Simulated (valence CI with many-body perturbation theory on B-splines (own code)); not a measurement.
Energy levels of No LII

Calculated by configuration interaction combined with many-body perturbation theory (CI+MBPT): five valence electrons over a frozen Dirac-Fock core [Kr] 4d10, a basis of 7 s, 7 p, 7 d, 7 f, 4 g, 2 h functions for each j, with the one-electron correlation potential Σ1 (screened to all orders), the two-electron term Σ2, the three-electron term Σ3, Breit, model QED; selected single and double excitations, second order for the rest, scaled by the run's own slope (own B-spline code, finite nucleus).

The last digits are not significant, and no measured levels were compared; by estimate large intervals hold to a few tenths of a per cent, small ones and those within an open d or f shell to about a per cent. Among the levels kept, up to 910 cm⁻¹ of a level comes from second order outside the variational space, and about a tenth of that is noise between levels of different J, which matters for small intervals. Only levels of the ground parity were solved; by the run's estimate the other parity begins above the list, which can be wrong where configurations are misplaced.

Levels 1 to 45 of 193, with energies above the lowest level, (4f5/2^5) J=5/2. "Leading %" is the weight of the configuration and term that name the level; weights of strongly mixed levels are sums over their largest components and can fall short. In the jj column 3d3/2^4 stands for four electrons in 3d with j = 3/2. Lifetimes count E1, E2, E3, M1 and M2 decay at the calculated energies, and are blank where another channel may lead or the interval is too uncertain; long ones can be off by a factor of two.

| No. | Configuration | Term | J | E (cm⁻¹) | Leading % | Leading jj | g | Lifetime |
| --- | --- | --- | --- | --- | --- | --- | --- | --- |
| 1 | 4f5 | 4G° | 5/2 | 0 | 35 | 4f5/2^5 (96 %) | 0.755 |  |
| 2 | 4f5 | 6H° | 7/2 | 168010 | 40 | 4f5/2^4 4f7/2 (97 %) | 0.974 | 5.45 μs |
| 3 | 4f5 | 6H° | 5/2 | 180600 | 31 | 4f5/2^4 4f7/2 (95 %) | 0.908 | 6.31 μs |
| 4 | 4f5 | 4F° | 3/2 | 188310 | 38 | 4f5/2^4 4f7/2 (97 %) | 0.835 | 10.4 μs |
| 5 | 4f5 | 6F° | 1/2 | 205280 | 36 | 4f5/2^4 4f7/2 (94 %) | -0.056 | 4.07 ms |
| 6 | 4f5 | 2L° | 15/2 | 213050 | 29 | 4f5/2^4 4f7/2 (98 %) | 0.989 |  |
| 7 | 4f5 | 2H° | 9/2 | 219660 | 22 | 4f5/2^4 4f7/2 (91 %) | 1.002 | 303 μs |
| 8 | 4f5 | 4I° | 11/2 | 232660 | 21 | 4f5/2^4 4f7/2 (94 %) | 0.998 | 26.3 ms |
| 9 | 4f5 | 2K° | 13/2 | 238440 | 22 | 4f5/2^4 4f7/2 (93 %) | 0.989 | 6.60 ms |
| 10 | 4f5 | 2G° | 7/2 | 251780 | 18 | 4f5/2^4 4f7/2 (85 %) | 1.065 | 64.7 μs |
| 11 | 4f5 | 2G° | 9/2 | 275350 | 17 | 4f5/2^4 4f7/2 (86 %) | 1.072 | 239 μs |
| 12 | 4f5 | 2D° | 5/2 | 293250 | 18 | 4f5/2^4 4f7/2 (88 %) | 1.241 | 34.7 μs |
| 13 | 4f5 | 2H° | 11/2 | 303960 | 23 | 4f5/2^4 4f7/2 (86 %) | 1.099 | 450 μs |
| 14 | 4f5 | 4P° | 3/2 | 314540 | 26 | 4f5/2^4 4f7/2 (94 %) | 1.491 | 199 μs |
| 15 | 4f5 | 6H° | 9/2 | 368730 | 36 | 4f5/2^3 4f7/2^2 (92 %) | 1.029 | 2.87 μs |
| 16 | 4f5 | 6F° | 5/2 | 377290 | 33 | 4f5/2^3 4f7/2^2 (95 %) | 0.912 | 2.59 μs |
| 17 | 4f5 | 4M° | 15/2 | 385900 | 35 | 4f5/2^3 4f7/2^2 (97 %) | 1.055 | 6.15 μs |
| 18 | 4f5 | 4F° | 3/2 | 389220 | 47 | 4f5/2^3 4f7/2^2 (96 %) | 0.761 | 3.98 μs |
| 19 | 4f5 | 6H° | 11/2 | 390060 | 41 | 4f5/2^3 4f7/2^2 (89 %) | 1.041 | 5.68 μs |
| 20 | 4f5 | 2G° | 7/2 | 391390 | 21 | 4f5/2^3 4f7/2^2 (87 %) | 1.050 | 3.52 μs |
| 21 | 4f5 | 2P° | 1/2 | 394060 | 50 | 4f5/2^3 4f7/2^2 (93 %) | 0.197 | 3.89 μs |
| 22 | 4f5 | 4L° | 13/2 | 396940 | 32 | 4f5/2^3 4f7/2^2 (92 %) | 1.047 | 6.82 μs |
| 23 | 4f5 | 4M° | 17/2 | 402740 | 52 | 4f5/2^3 4f7/2^2 (99 %) | 1.016 | 8.30 μs |
| 24 | 4f5 | 4D° | 7/2 | 403450 | 27 | 4f5/2^4 4f7/2 (78 %) | 1.254 | 41.8 μs |
| 25 | 4f5 | 4F° | 5/2 | 416530 | 17 | 4f5/2^3 4f7/2^2 (86 %) | 1.149 | 4.32 μs |
| 26 | 4f5 | 4G° | 7/2 | 419900 | 36 | 4f5/2^3 4f7/2^2 (89 %) | 0.993 | 7.79 μs |
| 27 | 4f5 | 6F° | 9/2 | 424180 | 29 | 4f5/2^3 4f7/2^2 (86 %) | 1.079 | 7.15 μs |
| 28 | 4f5 | 4L° | 15/2 | 430460 | 48 | 4f5/2^3 4f7/2^2 (97 %) | 1.002 | 12.5 μs |
| 29 | 4f5 | 2N° | 19/2 | 433080 | 37 | 4f5/2^3 4f7/2^2 (96 %) | 1.026 | 2.58 ms |
| 30 | 4f5 | 4H° | 9/2 | 433890 | 33 | 4f5/2^3 4f7/2^2 (93 %) | 1.033 | 10.6 μs |
| 31 | 4f5 | 2N° | 21/2 | 434360 | 47 | 4f5/2^3 4f7/2^2 (98 %) | 1.028 | 56.4 s |
| 32 | 4f5 | 4P° | 3/2 | 434650 | 38 | 4f5/2^3 4f7/2^2 (94 %) | 1.569 | 8.59 μs |
| 33 | 4f5 | 2M° | 17/2 | 440170 | 51 | 4f5/2^3 4f7/2^2 (98 %) | 0.997 | 6.88 ms |
| 34 | 4f5 | 2H° | 11/2 | 440420 | 24 | 4f5/2^3 4f7/2^2 (95 %) | 1.015 |  |
| 35 | 4f5 | 4K° | 13/2 | 441870 | 35 | 4f5/2^3 4f7/2^2 (96 %) | 1.000 | 11.6 μs |
| 36 | 4f5 | 2K° | 13/2 | 446870 | 33 | 4f5/2^3 4f7/2^2 (97 %) | 1.014 | 15.9 μs |
| 37 | 4f5 | 6F° | 11/2 | 455880 | 27 | 4f5/2^3 4f7/2^2 (79 %) | 1.115 |  |
| 38 | 4f5 | 4F° | 9/2 | 456070 | 22 | 4f5/2^3 4f7/2^2 (95 %) | 1.050 | 6.55 μs |
| 39 | 4f5 | 4G° | 5/2 | 459120 | 38 | 4f5/2^3 4f7/2^2 (92 %) | 0.845 | 12.7 μs |
| 40 | 4f5 | 2K° | 15/2 | 471520 | 40 | 4f5/2^3 4f7/2^2 (96 %) | 1.065 | 26.8 μs |
| 41 | 4f5 | 4D° | 7/2 | 473640 | 23 | 4f5/2^3 4f7/2^2 (89 %) | 1.127 | 8.88 μs |
| 42 | 4f5 | 4G° | 5/2 | 477770 | 40 | 4f5/2^3 4f7/2^2 (94 %) | 1.086 | 4.53 μs |
| 43 | 4f5 | 2H° | 11/2 | 482820 | 36 | 4f5/2^3 4f7/2^2 (94 %) | 0.989 |  |
| 44 | 4f5 | 2D° | 3/2 | 488680 | 28 | 4f5/2^3 4f7/2^2 (96 %) | 1.247 | 9.28 μs |
| 45 | 4f5 | 4H° | 7/2 | 488920 | 32 | 4f5/2^3 4f7/2^2 (94 %) | 0.894 | 18.0 μs |

Where two levels of one J and parity lie close, their mixing, g and order are uncertain.

The ionisation energy to 4f4 3H_4 of the next ion comes out as 2843 eV (NIST: 2760 ± 140 eV (theoretical)). All 193 levels together are meant to be complete up to 1124500 cm⁻¹.

The run behind this took 5.3 min of wall time on one thread of Intel Xeon at 2.3 GHz. The host was shared with other jobs, which can slow a run.
